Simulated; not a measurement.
Problem. Isoelectronic series with 46 electrons, all held in the configuration [Kr] 4d10, which need not be the ground one along the series. Calculated with a radial shooting solver on a logarithmic mesh with Libxc functionals: Dirac Kohn-Sham, BLYP, spin-unpolarised, spherical densities, finite nucleus; Fermi nuclear charge, rms radius of each element as measured or else 0.836 A^(1/3) + 0.57 fm. Total energies (hartree) and orbital eigenvalues (eV):

| ion | E (hartree) | 4d5/2 | 4d3/2 | 4p3/2 | 4p1/2 |
|---|---|---|---|---|---|
| Ba10+ | -8114.0955 | -228.1410 | -230.9037 | -316.9474 | -332.6935 |
| Pm15+ | -9959.6943 | -413.8586 | -418.9083 | -525.6925 | -552.2519 |
| Dy20+ | -12022.6008 | -644.1948 | -652.5978 | -780.2235 | -822.5215 |
| Lu25+ | -14311.9277 | -918.3869 | -931.4923 | -1080.126 | -1144.562 |
| Os30+ | -16838.7117 | -1236.088 | -1255.565 | -1425.437 | -1520.235 |
| Tl35+ | -19616.1960 | -1597.150 | -1625.029 | -1816.426 | -1952.079 |
| Rn40+ | -22660.2068 | -2001.536 | -2040.250 | -2253.511 | -2443.350 |
| Pa45+ | -25991.3954 | -2449.271 | -2501.701 | -2737.211 | -2998.174 |
| Cm50+ | -29633.5306 | -2940.431 | -3009.951 | -3268.143 | -3621.766 |
| Md55+ | -33618.1551 | -3475.110 | -3565.640 | -3846.988 | -4320.823 |
| Rg65+ | -42784.4018 | -4675.477 | -4822.229 | -5151.453 | -5983.122 |
| Lv70+ | -48085.8063 | -5341.380 | -5524.702 | -5878.704 | -6973.871 |

Estimate the row of Sg60+.

Solution. E (hartree) -37984.7382; 4d5/2 -4053.421; 4d3/2 -4169.478; 4p3/2 -4474.492; 4p1/2 -5104.070.

Time and hardware: 13 timed runs behind this took 0.09 s of wall time each, on one thread (processor not recorded).
